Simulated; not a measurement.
Reactions of BH4NO2 (`NB(O)O`).

Computed with an electronic-structure code on PBE0-D4/def2-TZVP structures; ΔE is electronic, products minus reactants. CBS: MP2 limit from def2 TZ/QZ plus the TZ coupled-cluster correction, frozen cores. This one scheme is used for every species. DFT in def2-TZVPP. No spin–orbit coupling; open shells (•) take unrestricted orbitals. def2 core potentials past Kr. For Te outer-core shells are correlated without core-valence functions, which leaves a few kJ/mol of doubt a bond. Each species was taken in one conformer, which may not be the lowest.

```csv
reaction,CCSD(T)/CBS(def2) (eV)
`NB(O)O` + HCl → `OB(O)Cl` + NH₃,0.04
`NB(O)O` + H₂Te → `NB(O)[TeH]` + H₂O,0.74
`NB(O)O` → `N[B]O`• + `[OH]`•,6.48
`NB(O)O` + `FC(F)(F)S` → `OB(O)SC(F)(F)F` + NH₃,?
```

Problem. Fill in the missing values. (Estimate.)

Solution. The calculation gave: `NB(O)O` + `FC(F)(F)S` → `OB(O)SC(F)(F)F` + NH₃: +0.29 eV.

Largest T1 diagnostic: 0.014, for `N[B]O`•.

Wall times of runs on species here: PBE0-D4/def2-TZVP vibrational analysis (10 runs), 0.8 s to 4 min each. They ran on 2 threads of AMD EPYC 7R13 or AMD EPYC 7R43 (where recorded). Some shared hosts; development build.
